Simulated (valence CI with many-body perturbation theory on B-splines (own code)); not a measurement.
**Pa LX: input, log and results**

Calculated by valence CI with perturbative core correlation (CI+MBPT): four valence electrons over a frozen Dirac-Fock core [Ar] 3d10, a basis of 5 s, 5 p, 3 d, 2 f functions for each j, with the one-electron correlation potential Σ1 (screened to all orders), the two-electron term Σ2, the three-electron term Σ3, Breit, model QED; selected single and double excitations, second order for the rest, scaled by the run's own slope (own B-spline code, finite nucleus).

Command, and the settings that its task file holds:

```sh
python run_cv.py task.json out
```

```
atom Pa  Z=91  mass_number=231  rms_radius_fm=5.6995
core [Ar] 3d10
valence 4s2 4p2
avg = 1
basis = S
breit = 1
cap = 10000
capref = 1200
cscale = 1
de = 0.0
dress = 0
eps = 2e-08
extrap = 1
h = 0.27
hh = 1
l2 = 3
lcore = 6
maxit = 60
n2 = 5
natural = 0
nlev = 20
nno = [2, 2, 1, 1, 0]
nroot = 26
nsp = [3, 3, 2, 1, 0]
pt2 = 1
qed = 1
rpa = 1
s1 = 1
s2 = 1
s3 = 1
screen = 1
tol = 2e-05
whole = 1
```

It took 34 s on 1 thread of Arm Neoverse N1 (shared host).

Log. The first blocks belong to the next ion, which gives the ionisation energy. Fields: 2J, parity (1 odd), roots, reference size, generating configurations, candidates as configurations/state functions, variational space P, stored matrix elements, Davidson steps; e2 is the range of second-order energies in hartree. The first line gives the box (bohr), its intervals, the orbitals and the steps of their self-consistent field. Window is the range of levels sought, series limit the energy at which the first omitted orbital would enter, core excitation an estimate of the first excitation out of the core, left out the lowest levels not solved, and shifts from estimates the range by which levels moved from their first estimate, all in cm⁻¹.

```
rmax 1.9 intervals 55 orbitals 25 references ['4s2 4p2', '4s 4p3', '4s2 4p 4d', '4s2 4p 4f', '4s 4p2 4d'] scf 3 t 2.0
2J=1 par=1 roots 2 ref 23 generators 3 cand 438/628 P 291/431 nnz 0 it 0
2J=1 par=1 roots 2 ref 23 generators 9 cand 351/492 P 337/491 nnz 0 it 0
   second order: generators 11 cand 305/432 e2 -0.00000 -0.00000
reference levels 428, estimated 73, window 6025366 1/cm; series limit 16258402, core excitation 21717267
2J=0 par=0 roots 3 ref 22 generators 9 cand 619/978 P 882/1321 nnz 0 it 3
2J=0 par=0 roots 3 ref 22 generators 13 cand 708/1198 P 946/1437 nnz 0 it 4
   second order: generators 22 cand 1502/2692 e2 -0.00001 -0.00000
2J=2 par=0 roots 3 ref 35 generators 5 cand 668/2450 P 835/2782 nnz 1e+06 it 3
2J=2 par=0 roots 3 ref 35 generators 12 cand 1355/5899 P 942/3234 nnz 1.3e+06 it 4
   second order: generators 21 cand 1697/7119 e2 -0.00001 -0.00000
2J=4 par=0 roots 5 ref 55 generators 10 cand 1066/5365 P 1066/3568 nnz 1.4e+06 it 4
2J=4 par=0 roots 5 ref 55 generators 25 cand 1616/9643 P 1229/4470 nnz 2.1e+06 it 4
   second order: generators 41 cand 1751/11089 e2 -0.00001 -0.00000
2J=4 par=1 roots 6 ref 57 generators 13 cand 1274/7121 P 991/3574 nnz 1.5e+06 it 5
2J=4 par=1 roots 6 ref 57 generators 22 cand 1658/9846 P 1150/4301 nnz 2e+06 it 5
   second order: generators 33 cand 1703/10749 e2 -0.00001 -0.00000
2J=2 par=1 roots 5 ref 44 generators 12 cand 1276/5363 P 964/2829 nnz 9.8e+05 it 4
2J=2 par=1 roots 5 ref 44 generators 20 cand 1380/6303 P 1096/3315 nnz 1.3e+06 it 4
   second order: generators 29 cand 1782/8027 e2 -0.00001 -0.00000
2J=6 par=1 roots 3 ref 53 generators 7 cand 1111/6771 P 959/3360 nnz 1.3e+06 it 3
2J=6 par=1 roots 3 ref 53 generators 21 cand 1606/10432 P 1097/4007 nnz 1.7e+06 it 4
   second order: generators 29 cand 1672/11618 e2 -0.00001 -0.00001
2J=6 par=0 roots 2 ref 40 generators 6 cand 1113/6203 P 827/3223 nnz 1.3e+06 it 3
2J=6 par=0 roots 2 ref 40 generators 12 cand 1498/8773 P 892/3492 nnz 1.5e+06 it 4
   second order: generators 20 cand 1743/10989 e2 -0.00001 -0.00001
2J=0 par=1 roots 2 ref 16 generators 6 cand 1274/2087 P 572/888 nnz 0 it 0
2J=0 par=1 roots 2 ref 16 generators 12 cand 1347/2276 P 727/1120 nnz 0 it 0
   second order: generators 17 cand 1643/2832 e2 -0.00001 -0.00000
left out: unestimated 8778982, estimated 6692789, shifts from estimates -7 to 2
operators 2.6
```

The Davidson iterations converged. The settings are bad on purpose, so the numbers may not be properties of the ion.

No measured spectrum was set against this ion. As an estimate, large intervals hold to a few tenths of a per cent, small ones and those within an open d or f shell to about a per cent.

| Quantity | Value |
| --- | --- |
| Valence energy | -627.3235 hartree |
| Ionisation energy | 4078.6 eV (NIST: 4077 ± 7 eV (theoretical)) |
| Reference configurations for the orbitals | 4s2 4p2, 4s 4p3, 4s2 4p 4d, 4s2 4p 4f, 4s 4p2 4d |
| Radial orbitals | 25 |
| Box radius | 1.91 bohr |
| Largest variational space | 4470 |
| Lowest levels | (4s^2 4p1/2^2) J=0 0.000, (4s^2 4p1/2 4p3/2) J=1 21.126, (4s^2 4p1/2 4p3/2) J=2 21.548, (4s 4p1/2^2 4p3/2) J=2 31.690, (4s 4p1/2^2 4p3/2) J=1 33.125, (4s^2 4p1/2 4d3/2) J=2 36.879, (4s^2 4p1/2 4d3/2) J=1 38.788, (4s^2 4p1/2 4d5/2) J=2 42.273, (4s^2 4p1/2 4d5/2) J=3 42.377, (4s^2 4p3/2^2) J=2 43.001, (4s^2 4p3/2^2) J=0 43.914, (4s 4p1/2^2 4d3/2) J=1 47.564, (4s 4p1/2^2 4d3/2) J=2 47.961, (4s 4p1/2 4p3/2^2) J=2 [a] 52.381 Ry |

Levels are named by their leading jj configuration (3d3/2^4 stands for four electrons in 3d with j = 3/2), which in mixed levels can hold well under half, so a name can repeat and another be missing. Letters in brackets count levels of one name in rising energy.
